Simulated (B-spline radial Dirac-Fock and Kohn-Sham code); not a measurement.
Lr⁴⁴⁺: K-LL lines in intermediate coupling

System: the Lr⁴⁴⁺ ion, [Kr] 4d10 4f13.

Input file task.json (cfg lists n, l and occupation; rrms is the nuclear radius in fm):

```json
{"items": [{
  "Z": 103,
  "q": 44,
  "cfg": [[1, 0, 2], [2, 0, 2], [2, 1, 6], [3, 0, 2], [3, 1, 6], [3, 2, 10], [4, 0, 2], [4, 1, 6], [4, 2, 10], [4, 3, 13]],
  "A": 266,
  "rrms": 5.9465,
  "do": ["binding", "quiet", "double"]
}]}
```

Command: `python xray_run.py task.json out`

Method: multi-electron Dirac-Fock with separately optimised hole states, Breit and Lamb-shift corrections added in first order. Computed with a radial finite-basis atomic code. The two-hole levels come from diagonalising the Coulomb interaction among the jj configurations; intensities are independent-particle Coulomb rates. Kinetic energies are from the vacuum level. No correlation. Open outer shells are spectators and are not coupled to the holes. The rates lack the Breit term, which in heavy atoms raises K-L1L1 and K-L1L2. Labels follow the leading weight; the literature often keeps the label of the LS limit.

```csv
kinetic energy (eV),J,leading jj holes (weight),leading LS term (weight),intensity (%)
90621.6,0,L1L1 (1.00),¹S0 (1.00),18.8
91601.5,1,L1L2 (1.00),³P1 (0.65),28.4
91664.0,0,L1L2 (1.00),³P0 (1.00),5.9
92450.5,0,L2L2 (1.00),³P0 (0.66),2.2
98355.3,1,L1L3 (1.00),¹P1 (0.65),9.0
98483.9,2,L1L3 (1.00),³P2 (1.00),3.2
99329.4,2,L2L3 (1.00),¹D2 (0.67),25.5
99364.8,1,L2L3 (1.00),³P1 (1.00),0.3
106074.9,0,L3L3 (1.00),¹S0 (0.66),0.5
106150.2,2,L3L3 (1.00),³P2 (0.67),6.2
```

The strongest line, by its leading LS label ³P1, lies at 91601.5 eV. The mean weight of the leading component is 1.00 in jj and 0.80 in LS coupling, so jj labels describe these levels better.
